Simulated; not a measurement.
Reactions of `C[SiH](O)O[SiH](O)O`.

Isolated molecules relaxed with PBE0-D4/def2-TZVP; ΔE leaves out vibrations. CCSD(T)/CBS adds triple-zeta CCSD(T) − MP2 to the extrapolated MP2 energy (def2 sets, frozen cores). This one scheme is used for every species. DFT in def2-TZVPP. Triplets are unrestricted, without spin–orbit coupling. For Ge outer-core shells are correlated without core-valence functions, which leaves a few kJ/mol of doubt a bond. Scalar relativity is left out up to krypton. Each species was taken in one conformer, which may not be the lowest.

```json
{"reaction": "`C[SiH](O)O[SiH](O)O` + HCl → `C[Si@@H](O)O[Si@H](O)Cl` + H₂O", "CCSD(T)/CBS(def2) (kJ/mol)": "5"}
{"reaction": "`C[SiH](O)O[SiH](O)O` + H₂ → `C[SiH](O)O[SiH2]O` + H₂O", "CCSD(T)/CBS(def2) (kJ/mol)": "?"}
{"reaction": "`C[SiH](O)O[SiH](O)O` → `[CH2]` (triplet) + `O[SiH2]O[SiH](O)O`", "CCSD(T)/CBS(def2) (kJ/mol)": "491"}
{"reaction": "`C[SiH](O)O[SiH](O)O` + `C=CCC(C)C` → `C=C[Si@@H](O)O[Si@@H](C)O` + `CC(C)CO`", "CCSD(T)/CBS(def2) (kJ/mol)": "170"}
{"reaction": "`C[SiH](O)O[SiH](O)O` + `O[SiH](S)Cl` → `O[SiH](O)S[SiH](O)Cl` + `C[SiH](O)O`", "CCSD(T)/CBS(def2) (kJ/mol)": "?"}
{"reaction": "`C[SiH](O)O[SiH](O)O` + `C[O][GeH2][OH]` → `[OH][GeH2][O][SiH](O)O` + `CO[SiH](C)O`", "CCSD(T)/CBS(def2) (kJ/mol)": "-4"}
{"reaction": "`C[SiH](O)O[SiH](O)O` → `C[SiH](O)[Si](O)(O)O`", "CCSD(T)/CBS(def2) (kJ/mol)": "159"}
{"reaction": "`C[SiH](O)O[SiH](O)O` + `CN[SiH2]F` → `CN([SiH2]F)[SiH](O)O` + `C[SiH](O)O`", "CCSD(T)/CBS(def2) (kJ/mol)": "?"}
{"reaction": "`C[SiH](O)O[SiH](O)O` → `O[SiH](O)O` + `C[Si]O`", "CCSD(T)/CBS(def2) (kJ/mol)": "324"}
{"reaction": "`C[SiH](O)O[SiH](O)O` + H–F → `C[Si@H](O)O[Si@@H](O)F` + H₂O", "CCSD(T)/CBS(def2) (kJ/mol)": "-44"}
```

(1) Fill in the missing values. (An estimate is asked.)

Largest T1 diagnostic: 0.014, for `C[Si]O`.

Results:

(1) The program gave: `C[SiH](O)O[SiH](O)O` + H₂ → `C[SiH](O)O[SiH2]O` + H₂O: +104.2 kJ/mol; `C[SiH](O)O[SiH](O)O` + `O[SiH](S)Cl` → `O[SiH](O)S[SiH](O)Cl` + `C[SiH](O)O`: +66.2 kJ/mol; `C[SiH](O)O[SiH](O)O` + `CN[SiH2]F` → `CN([SiH2]F)[SiH](O)O` + `C[SiH](O)O`: +69.8 kJ/mol.

Wall times of runs on species here (2 to 18 atoms): PBE0-D4/def2-TZVPP single point (24 runs), 0.05 to 16 s each on 2 to 4 threads, plus one NVIDIA H100 GPU for 12 of the runs; CCSD(T)/def2-TZVPP single point (24 runs), 0.1 s to 6.7 min each on 2 to 4 threads, plus one NVIDIA H100 GPU for 13 of the runs; PBE0-D4/def2-TZVP relaxation (24 runs), 0.15 s to 4.3 min each on 2 to 4 threads, plus one NVIDIA H100 GPU for 12 of the runs; PBE0-D4/def2-TZVP vibrational analysis (11 runs), 0.15 s to 3.2 min each on 2 to 4 threads. They ran on various AMD EPYC, Arm Neoverse and Intel Xeon processors (where recorded). Some hosts and some GPUs were shared, so the times are rough. The program was a development build.
